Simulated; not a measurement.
Mulliken charges of CH₃BrClInO, SMILES `C[O][In]([Cl])[Br]` from ωB97M-V/def2-TZVPP (PBE0-D4/def2-TZVP geometry).

```tsv
atom	x (Å)	y (Å)	z (Å)	charge (e)
C1	0.823	-0.162	1.110	-0.152
O2	0.022	-0.898	0.213	-0.483
In3	-0.953	-0.048	-1.257	0.896
Cl4	-2.146	-1.363	-2.710	-0.304
Br5	-0.889	2.388	-1.462	-0.286
H6	0.614	-0.503	2.129	0.115
H7	1.884	-0.335	0.900	0.113
H8	0.645	0.920	1.076	0.101
```

Problem. By hand: the dipole of these point charges (1 e Å = 4.8032 D).

Solution. Σ q r = (0.266, 0.144, 0.299) e Å, of length 0.425 e Å = 2.04 D.

Problem. How does the dipole of the full density compare? (Estimate.)

Solution. The calculation gave: (0.183, 0.121, 0.203) e Å, 1.44 D; the point charges give 1.42 times that, at 4° from its direction.

Point charges leave out the atoms' own dipoles, such as those of lone pairs, and Mulliken's split depends on the basis, so the two needn't agree.

Wall-clock time of a run on this molecule: PBE0-D4/def2-TZVP vibrational analysis, 2.2 min. It ran on one NVIDIA H100 GPU, with 2 threads of AMD EPYC 7R13. Shared host and GPU; development build.
